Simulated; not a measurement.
cis-Ni(CN)2(CO)2 (NiC₄N₂O₂), relaxed as a singlet with RKS PBE0-D4/def2-SVP, starting from the GFN2-xTB geometry. Force threshold 0.02 eV/Å.

Start:

```csv
atom,x (Å),y (Å),z (Å)
Ni1,0.084,0.165,0.149
C2,-0.361,-1.609,0.135
N3,-0.620,-2.725,0.188
C4,-0.568,0.024,-1.555
N5,-0.971,-0.002,-2.629
C6,0.363,1.864,-0.259
O7,0.488,2.912,-0.657
C8,0.628,-0.141,1.804
O9,0.957,-0.488,2.825
```

Question: Estimate the energy that the relaxation releases and the steps that it takes.

Answer: 13.7 kJ/mol, in 6 steps; 27 s on 4 threads of Arm Neoverse N1 on a shared host. No frequencies were taken in this run, so the end may be a saddle point.

Question: Does the start keep its bonding and symmetry?

Answer: By distances, no bond broke or formed. The bond that changes most is Ni1–C6, from 1.77 to 1.83 Å (atoms count from 1). Point group C2v at the start, C2v at the end, both within 0.05 Å.

Question: Predict the relaxed structure.

Answer: 
```xyz
9

Ni    0.047    0.080    0.072
C    -0.377   -1.709    0.144
N    -0.613   -2.840    0.276
C    -0.608    0.030   -1.647
N    -1.001    0.089   -2.740
C     0.375    1.850   -0.243
O     0.554    2.933   -0.493
C     0.638   -0.124    1.789
O     0.986   -0.308    2.844
```
Bond lengths: 4 × C–Ni 1.83 to 1.84 Å; 2 × C–N 1.16 Å; 2 × C–O 1.13 Å.
